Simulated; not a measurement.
Reaction (cleavage of the Si–B bond): `BCB[SiH2]F` + `BNC` → `BN(C)[SiH2]F` + `BCB`

Calculated with an electronic-structure code (gas phase, PBE0-D4/def2-TZVP geometries, no zero-point term in ΔE). CBS: MP2 limit from def2 TZ/QZ plus the TZ coupled-cluster correction, frozen cores. Functionals use def2-TZVPP. Each species was taken in one conformer, which may not be the lowest.

Is it downhill or uphill in electronic energy at CCSD(T)/CBS, and by how much? (Best estimate.)

The program gave: Downhill: ΔE = -75.5 kJ/mol.

What do these levels give: PBE-D4, r2SCAN-D4, ωB97X-V, B2PLYP, r2SCAN, PBE0, MP2/def2-TZVPP, SCS-MP2/def2-TZVPP, MP2/def2-QZVPP, SCS-MP2/def2-QZVPP, HF/CBS(def2), MP2/CBS(def2)? (An estimate is asked.)

The calculation gave: PBE-D4 -53.4, r2SCAN-D4 -66.9, ωB97X-V -71.1, B2PLYP -73.6, r2SCAN -66.4, PBE0 -58.5, MP2/def2-TZVPP -84.4, SCS-MP2/def2-TZVPP -83.5, MP2/def2-QZVPP -84.9, SCS-MP2/def2-QZVPP -83.8, HF/CBS(def2) -85.0, MP2/CBS(def2) -84.4 kJ/mol.

Largest T1 diagnostic among the species: 0.013.

The D4 term adds −4.7 kJ/mol with B3LYP and −2.3 kJ/mol with PBE0; it sums over pairs of atoms, weighted by their polarisabilities, and B3LYP, whose exchange is more repulsive, gets the larger term. From PBE to PBE0 (25 % exact exchange), in def2-TZVPP and without D4, ΔE moves by −8.0 kJ/mol.

B3LYP here is the variant with VWN-RPA as its local correlation; programs differ in this.

Wall-clock times of runs on species here (9 to 12 atoms): PBE0-D4/def2-TZVPP single point (4 runs), 0.85 to 2.9 s each; PBE0-D4/def2-TZVP vibrational analysis (3 runs), 28 to 87 s each. They ran on 2 to 4 threads of various Arm Neoverse and Intel Xeon processors (where recorded). Some hosts were shared with other jobs. The program was a development build.
